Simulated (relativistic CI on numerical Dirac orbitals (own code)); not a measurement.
Radial Dirac CI calculation of Fr XXXI.

Command:

```sh
python run_levels.py task.json out
```

Input:

```
atom Fr  Z=87  charge=30  electrons=57
nucleus A=223  rms_radius_fm=6.2646
hamiltonian dirac-coulomb  breit=on  qed=off  c_scale=1
orbitals kli  potential=per-configuration
slater_scale 1.2
correlation none
mixing on
grid step=0.0125 r_max=6.5
scf mixing=0.4 start=green max_iterations=150 tolerance=2e-08 node_fill=0.05
configurations
  [Kr] 4d10 4f11
  [Kr] 4d10 4f10 5s
  [Kr] 4d10 4f9 5s2
  [Ar] 3d10 4s 4p6 4d10 4f12
  [Ar] 3d10 4s2 4p4 4d10 4f13
end
```

Output:

```
SCF 1: [Kr] 4d10 4f11
 iter      energy (Ha)   residual   last orbital (Ha)
    1    -23478.529294   8.24e+00    -90.28032
    2    -23782.985404   4.17e+00    -63.12458
    3    -23875.714118   4.87e-01    -41.57634
    4    -23877.735224   3.10e-01    -43.33869
    5    -23878.153389   3.09e-02    -41.83961
    6    -23878.156703   1.49e-03    -41.71000
    7    -23878.156925   4.03e-04    -41.69631
    8    -23878.156982   3.46e-05    -41.69825
    9    -23878.156989   9.08e-06    -41.69840
   10    -23878.156988   1.74e-07    -41.69835
   11    -23878.156988   9.06e-09    -41.69835
SCF 2: [Kr] 4d10 4f10 5s
 iter      energy (Ha)   residual   last orbital (Ha)
    1    -23488.506464   8.19e+00    -59.27737
    2    -23780.356351   4.16e+00    -47.24913
    3    -23870.573565   4.71e-01    -36.95694
    4    -23872.297038   3.17e-01    -37.21294
    5    -23872.727429   3.14e-02    -36.36031
    6    -23872.730262   2.01e-03    -36.31755
    7    -23872.730267   9.75e-04    -36.30747
    8    -23872.730417   1.40e-05    -36.30892
    9    -23872.730421   1.20e-05    -36.30895
   10    -23872.730420   1.30e-07    -36.30893
   11    -23872.730420   1.43e-08    -36.30893
SCF 3: [Kr] 4d10 4f9 5s2
 iter      energy (Ha)   residual   last orbital (Ha)
    1    -23497.531627   8.08e+00    -59.27737
    2    -23777.075809   4.12e+00    -47.37812
    3    -23865.040743   4.42e-01    -37.13270
    4    -23866.492693   2.96e-01    -37.36327
    5    -23866.867852   2.82e-02    -36.55894
    6    -23866.869586   2.52e-03    -36.51497
    7    -23866.869999   8.87e-04    -36.51002
    8    -23866.870123   3.90e-06    -36.51136
    9    -23866.870124   9.62e-06    -36.51138
   10    -23866.870123   1.27e-07    -36.51136
   11    -23866.870123   1.63e-08    -36.51136
SCF 4: [Ar] 3d10 4s 4p6 4d10 4f12
 iter      energy (Ha)   residual   last orbital (Ha)
    1    -23438.599728   8.26e+00    -90.28032
    2    -23748.926598   4.17e+00    -63.03642
    3    -23842.070414   4.99e-01    -41.59167
    4    -23844.242566   3.23e-01    -43.41445
    5    -23844.700606   3.34e-02    -41.87499
    6    -23844.704362   1.30e-03    -41.73062
    7    -23844.704741   5.84e-04    -41.71962
    8    -23844.704837   4.15e-05    -41.72243
    9    -23844.704846   9.37e-06    -41.72260
   10    -23844.704845   1.70e-07    -41.72255
   11    -23844.704845   1.33e-08    -41.72255
SCF 5: [Ar] 3d10 4s2 4p4 4d10 4f13
 iter      energy (Ha)   residual   last orbital (Ha)
    1    -23419.452055   8.29e+00    -90.28032
    2    -23734.342933   4.17e+00    -62.91972
    3    -23827.948381   5.12e-01    -41.50614
    4    -23830.279179   3.30e-01    -43.37037
    5    -23830.763667   3.50e-02    -41.79677
    6    -23830.767777   1.90e-03    -41.64541
    7    -23830.768281   7.14e-04    -41.63530
    8    -23830.768404   5.35e-05    -41.63859
    9    -23830.768416   8.20e-06    -41.63880
   10    -23830.768415   3.46e-08    -41.63875
   11    -23830.768415   1.23e-08    -41.63875
orbital energies (Ha): 3d5/2 -142.8184  4d3/2 -53.9791  4d5/2 -52.7296  4s -73.8079  4p1/2 -68.7082  4p3/2 -62.2387  4f5/2 -42.0299  4f7/2 -41.6984
configuration averages (Ha): Dirac-Coulomb, Breit, QED
  4s2 4p6 4f11                -23878.156988   30.347306    0.000000
  4s2 4p6 4f10 5s             -23872.730420   30.373521    0.000000
  4s2 4p6 4f9 5s2             -23866.870123   30.400631    0.000000
  4s 4p6 4f12                 -23844.704845   30.263792    0.000000
  4s2 4p4 4f13                -23830.768415   30.154711    0.000000
levels: no., configuration, term, J, E (cm-1), weight
   1 4s2 4p6 4f11           4I*  15/2             0.0  0.90
   2 4s2 4p6 4f11           2G*  9/2          42285.6  0.41
   3 4s2 4p6 4f11           2H*  11/2         50397.7  0.54
   4 4s2 4p6 4f11           4I*  13/2         56882.8  0.97
   5 4s2 4p6 4f11           2P*  3/2          66485.9  0.35
   6 4s2 4p6 4f11           4I*  9/2          91170.5  0.35
   7 4s2 4p6 4f11           2D*  5/2          99473.8  0.47
   8 4s2 4p6 4f11           4G*  11/2        101083.7  0.48
   9 4s2 4p6 4f11           4F*  7/2         105671.2  0.83
  10 4s2 4p6 4f11           4S*  3/2         113182.3  0.46
  11 4s2 4p6 4f11           2K*  15/2        118740.8  0.77
  12 4s2 4p6 4f11           2G*  7/2         121031.9  0.35
  13 4s2 4p6 4f11           4G*  9/2         127160.1  0.58
  14 4s2 4p6 4f11           2H*  11/2        140934.9  0.52
lowest total energy -23848.560564 Ha
end: converged
```

Against the reference input this run has: Slater scale 1.2, nuclear radius 6.2646 fm, QED terms off. The reference run ends at -23828.833598 Ha with Breit and QED terms. With a changed speed of light or nuclear radius the levels are not those of the real ion, and the QED model is not rescaled.

Run time about 0.55 s of CPU on one thread of Neoverse-N1 (shared host).
